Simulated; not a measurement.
Reactions of `C#C[SiH2]S`.

Program: an electronic-structure code. Geometries: PBE0-D4/def2-TZVP. ΔE: electronic, gas phase. CBS: MP2 limit from def2 TZ/QZ plus the TZ coupled-cluster correction, frozen cores. This one scheme is used for every species, atoms too. No spin–orbit coupling; open shells (•) take unrestricted orbitals. Spin–orbit coupling would lower the free atoms: a little for C, S, Si. Elements past krypton have def2 core potentials. For Sn outer-core shells are correlated without core-valence functions, so the limit isn't a true one: a few kJ/mol of doubt a bond, and 10 to 20 or more in all where bonds break to atoms. One conformer a species, not always the lowest.

Task: Order these by ΔE at CCSD(T)/CBS, lowest first. (Best estimate.)
A. `C#C[SiH2]S` + H₂O → `C#C[SiH2]O` + H₂S
B. `C#C[SiH2]S` + `[NH2][SnH3]` → `C#C[NH][SnH3]` + `[SiH3]S`
C. `C#C[SiH2]S` → 2 C• + 4 H• + S• + Si•
D. `C#C[SiH2]S` + NH₃ → `C#C[SiH2]N` + H₂S
E. `C#C[SiH2]S` + HCl → `S[SiH2]Cl` + `C#C`
F. `C#C[SiH2]S` + `[SiH3]S` → `C#C[SiH2]S[SiH3]` + H₂S
G. `C#C[SiH2]S` + PH₃ → `C#C[SiH2]P` + H₂S

Result: E (-0.65 eV), A (-0.36 eV), F (-0.12 eV), D (+0.06 eV), G (+0.36 eV), B (+0.85 eV), C (+30.60 eV).

Largest T1 diagnostic: 0.014, for `C#C[SiH2]P`.

Wall-clock times of runs on species here (2 to 11 atoms): PBE0-D4/def2-TZVP relaxation (15 runs), 0.6 to 37 s each on 2 to 4 threads; PBE0-D4/def2-TZVP vibrational analysis (14 runs), 0.8 s to 2.9 min each on 2 threads. They ran on various AMD EPYC, Arm Neoverse and Intel Xeon processors (where recorded). Some hosts were shared with other jobs. The program was a development build.
